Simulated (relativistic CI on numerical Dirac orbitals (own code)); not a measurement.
# Lr LXVI: computed level list

Computed by Dirac-Coulomb-Breit CI, orbitals from a KLI potential per configuration, model QED, unscaled Slater integrals (own radial code, finite nucleus).

Configurations in the expansion (outside the closed core [Ar] 3d10): 4s²4p⁶4d², 4s²4p⁶4d4f, 4s²4p⁵4d³, 4s²4p⁵4d²4f, 4s4p⁶4d³, 4s4p⁶4d²4f, 4s²4p⁶4f5s, 4s²4p⁶4d5s, 4s²4p⁶4d5p, 4s²4p⁶4d5d, 4s²4p⁵4d²5s, 4s²4p⁶4d5f, 4s²4p⁶4d5g, 4s²4p⁶5s5p, 4s4p⁶4d²5s, 4s²4p⁶4d6s, 4s²4p⁶4d6d, 4s²4p⁶4d6g, 4s²4p⁶4f², 4s²4p⁵4f³, 4s4p⁶4f³, 4p⁶4d⁴, 4p⁵4d⁵, 4p⁵4d⁴4f, 4s²4p⁶4f5p, 4s²4p⁵4f²5p, 4s4p⁶4f²5p, 4s²4p⁶5s², 4s²4p⁵4f5s², 4s4p⁶4f5s², 4s²4p⁶5p², 4s²4p⁵4f5p², 4s4p⁶4f5p², 4p⁶4d³5s, 4p⁵4d⁴5s, 4p⁵4d³4f5s, 4s4p⁶4d5s², 4s4p⁵4d4f5s², 4p⁶4d4f5s². Double excitations out of closed p, d and f shells are left out; levels of such configurations are missing from the list, as are those of other unlisted configurations, and high levels can miss mixing partners. These lack a partner that the ground configuration has and come out too high: 4s²4p⁵4d²5s, 4s4p⁶4d²5s.

The lowest level is 4s²4p⁶4d² ³F2, with 70 % of that term; Hund's rules for 4s²4p⁶4d² give ³F with J = 2, in agreement.

```csv
No.,Configuration,Term,J,E (10³ cm⁻¹),%,Next component (%),Landé g
1,4s²4p⁶4d²,³F,2,0.0,70,26 ¹D,0.775
2,4s²4p⁶4d²,³P,0,121.0,65,35 ¹S,
3,4s²4p⁶4d²,³F,3,839.9,100,,1.073
4,4s²4p⁶4d²,³P,2,891.3,50,26 ¹D,1.162
5,4s²4p⁶4d²,³P,1,912.6,100,,1.491
6,4s²4p⁶4d²,¹G,4,912.9,76,24 ³F,1.049
7,4s²4p⁶4d²,³F,4,1720.9,76,24 ¹G,1.180
8,4s²4p⁶4d²,¹D,2,1764.6,47,46 ³P,1.197
9,4s²4p⁶4d²,¹S,0,1888.4,65,35 ³P,
10,4s²4p⁵4d³,³D°,2,2203.5,28,17 ⁵F°,1.080
11,4s²4p⁵4d³,³P°,1,2242.7,24,24 ⁵D°,1.031
12,4s²4p⁵4d³,³P°,0,2250.8,50,42 ⁵D°,
13,4s²4p⁵4d³,³F°,3,2266.3,26,18 ³G°,1.058
14,4s²4p⁵4d³,⁵F°,3,2983.3,37,23 ³D°,1.261
15,4s²4p⁵4d³,⁵S°,2,3018.2,25,23 ³P°,1.472
16,4s²4p⁵4d³,⁵G°,4,3020.7,31,23 ³F°,1.180
17,4s²4p⁵4d³,⁵D°,2,3052.7,38,32 ³F°,1.121
18,4s²4p⁵4d³,⁵D°,1,3055.9,40,33 ³D°,1.010
19,4s²4p⁵4d³,³G°,5,3069.0,34,33 ³H°,1.131
20,4s²4p⁵4d³,⁵D°,0,3070.8,41,38 ³P°,
21,4s²4p⁵4d³,³F°,4,3073.9,28,22 ³H°,1.068
22,4s²4p⁵4d³,³H°,6,3074.0,42,26 ³I°,1.099
23,4s²4p⁵4d³,³G°,3,3074.4,43,20 ³F°,1.031
24,4s²4p⁵4d³,³G°,4,3117.8,34,24 ³F°,1.088
25,4s²4p⁵4d³,³D°,2,3126.0,33,24 ⁵D°,1.201
26,4s²4p⁵4d³,³S°,1,3127.3,32,26 ³P°,1.607
27,4s²4p⁵4d³,³G°,3,3138.9,27,23 ³F°,1.127
28,4s²4p⁵4d³,¹H°,5,3171.4,32,31 ³G°,1.062
29,4s²4p⁵4d³,³G°,3,3198.0,41,23 4s²4p⁶4d4f ³G°,0.851
30,4s²4p⁵4d³,³F°,4,3221.0,43,19 ³G°,1.190
```

Energies count from the lowest computed level; ° marks odd parity.

The mean weight of the leading LS term, summed over parents, in these 30 levels is 46 %, and that of the leading jj configuration (from the same eigenvectors) 98 %, so jj coupling describes them better and the LS labels are nominal.

At this charge energies of transitions that change n are usually good to better than 1 %, and those within a shell (Δn = 0) to a few per cent.

LS names give the leading component of a level, which can be under half, so a name can repeat, a term be missing and a line seem to break the LS rules.

Timing: the run behind this took 17 s (wall time) on one thread of Intel Xeon Platinum 8488C (Sapphire Rapids). The host was shared with other jobs.
